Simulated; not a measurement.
The numbers below are computed, except where a source is named.
F, configuration [He] 2s2 2p4 3p1 (not the ground configuration). Code: a radial shooting solver on a logarithmic mesh with Libxc functionals. Model: scalar-relativistic Kohn-Sham, BLYP, spin-polarised, spherical densities, finite nucleus; open shells are filled with parallel spins first; Fermi nuclear charge, rms radius 2.8976 fm.

Unscreened Slater integrals over Kohn-Sham orbitals (eV). They are taken over the spin-up orbitals.

F0(3p,3p): 4.1570
F2(3p,3p): 2.1110
F0(3p,2p): 5.6522
F2(3p,2p): 0.56463
G0(3p,2p): 0.21795
G2(3p,2p): 0.19754
F0(3p,2s): 5.6466
G1(3p,2s): 0.18295
F0(3p,1s): 5.9187
G1(3p,1s): 0.11253
F0(2p,2p): 26.018
F2(2p,2p): 11.725
F0(2p,2s): 25.856
G1(2p,2s): 15.639
F0(2p,1s): 37.368
G1(2p,1s): 4.2957
F0(2s,2s): 25.910
F0(2s,1s): 36.822
G0(2s,1s): 2.7820
F0(1s,1s): 145.32

Derived for the open shells (J is the average intra-shell exchange parameter used in DFT+U). 2p: J = F2/5 = 2.345 eV; in LS coupling 1D lies 6 F2/25 = 2.814 eV above 3P. 3p: J = F2/5 = 0.4222 eV.

Cost: the calculation behind this took 0.23 s (wall time) on one thread of Arm Neoverse N1. The host was shared, so the time is rough.
